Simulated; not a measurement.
Gd, 64 electrons, occupied as [Xe] 4f7 5d1 6s2.

Calculated with a radial shooting solver on a logarithmic mesh with Libxc functionals: scalar-relativistic Kohn-Sham, PBEsol, spin-polarised, spherical densities, point nucleus; open shells are filled with parallel spins first (spin-orbit coupling, left out, can overturn this in heavy ions).

Energy parts (hartree):
| part | energy |
|---|---|
| total | -11267.6331 |
| kinetic | 12099.2985 |
| electron-nucleus | -27492.2772 |
| Hartree | 4370.4211 |
| exchange-correlation | -245.0754 |

Orbitals (lengths in bohr, moments of r in powers of bohr; r(90%) holds 90 % of the orbital's charge):
| orbital | occ. | eigenvalue (hartree) | r(90%) | <r^4> |
|---|---|---|---|---|
| 1s up | 1 | -1840.514 | 0.0396 | 1.142e-06 |
| 1s down | 1 | -1840.514 | 0.0396 | 1.142e-06 |
| 2s up | 1 | -303.8702 | 0.144 | 0.0001816 |
| 2s down | 1 | -303.8667 | 0.144 | 0.0001816 |
| 2p up | 3 | -270.4306 | 0.134 | 0.0001357 |
| 2p down | 3 | -270.4281 | 0.134 | 0.0001357 |
| 3s up | 1 | -67.36819 | 0.359 | 0.007049 |
| 3s down | 1 | -67.26992 | 0.358 | 0.007022 |
| 3p up | 3 | -57.01068 | 0.364 | 0.007392 |
| 3p down | 3 | -56.91289 | 0.363 | 0.007358 |
| 3d up | 5 | -43.32419 | 0.345 | 0.005906 |
| 3d down | 5 | -43.24841 | 0.344 | 0.005866 |
| 4s up | 1 | -13.62728 | 0.794 | 0.1732 |
| 4s down | 1 | -13.40301 | 0.794 | 0.1734 |
| 4p up | 3 | -10.21307 | 0.851 | 0.2271 |
| 4p down | 3 | -9.99052 | 0.852 | 0.2277 |
| 4d up | 5 | -5.49175 | 0.955 | 0.3579 |
| 4d down | 5 | -5.27159 | 0.958 | 0.3626 |
| 4f up | 7 | -0.38477 | 1.46 | 2.561 |
| 4f down | 0 | -0.18721 | 1.58 | 4.295 |
| 5s up | 1 | -1.87127 | 1.91 | 5.794 |
| 5s down | 1 | -1.74717 | 1.94 | 6.191 |
| 5p up | 3 | -1.03593 | 2.27 | 11.66 |
| 5p down | 3 | -0.93876 | 2.33 | 12.87 |
| 5d up | 1 | -0.10977 | 4.46 | 180.5 |
| 5d down | 0 | -0.06739 | 5.19 | 341.3 |
| 6s up | 1 | -0.16084 | 5.74 | 469.0 |
| 6s down | 1 | -0.13863 | 6.07 | 587.6 |

The highest occupied level is 5d up at -2.987 eV. The configuration is held as typed, so some empty levels lie below it. The density falls to 0.001 e/bohr^3 at r = 5.23 bohr. Spin moment in Bohr magnetons: 8. Summed over all electrons, <r^2> = 82.02 bohr^2, which gives a Langevin (diamagnetic) susceptibility term of -65 x 10^-6 cm^3/mol.

Run on one thread of a shared host, so times are rough (Arm Neoverse V2): 0.3 s of CPU time, 0.3 s wall, 15 iterations on 2728 mesh points.
